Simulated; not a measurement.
The numbers below are computed, except where a source is named.
The lead ion Pb+, configuration [Hg] 6p1 (the NIST ground configuration).

Code: a radial shooting solver on a logarithmic mesh with Libxc functionals. Model: scalar-relativistic Kohn-Sham, exchange-only B88, spin-unpolarised, spherical densities, finite nucleus; Fermi nuclear charge, rms radius 5.5012 fm.

Energy parts (eV):
total: -567968.29
kinetic: 641627.60
electron-nucleus: -1417261.42
Hartree: 218078.88
exchange: -10413.34

Orbitals (lengths in bohr, moments of r in powers of bohr; <r^-3> diverges for s and p1/2):
orbital  occ.  eigenvalue (eV)  <r^-3>   <1/r>
1s          2        -88088.87       -   101.3
2s          2        -15762.65       -   23.79
2p          6        -13528.06   29560   20.91
3s          2        -3788.655       -   8.817
3p          6        -3147.563    6858   7.980
3d         10        -2491.927   832.9   7.489
4s          2        -862.4415       -   3.798
4p          6        -652.2403    1686   3.414
4d         10        -408.4653   181.1   3.069
4f         14        -139.3082   36.70   2.675
5s          2        -150.5522       -   1.598
5p          6         -92.3049   313.5   1.366
5d         10         -27.6478   21.17   1.008
6s          2         -18.3176       -  0.5646
6p          1          -9.1418   24.31  0.4097

The highest occupied level is 6p at -9.142 eV. For comparison, the ionisation energy in NIST's Atomic Spectra Database is 15.032 eV (measured). In exact Kohn-Sham theory the highest level is minus the ionisation energy, but local and semilocal functionals leave it too shallow, through self-interaction and a potential that decays too fast; potentials with the right tail come closer.

Beside tabulated values, note that spin-unpolarised runs miss the spin-polarisation part of the exchange energy of open shells, and scalar-relativistic runs lack spin-orbit coupling.

Time and hardware: the calculation behind this took 0.15 s on one thread (processor not recorded).
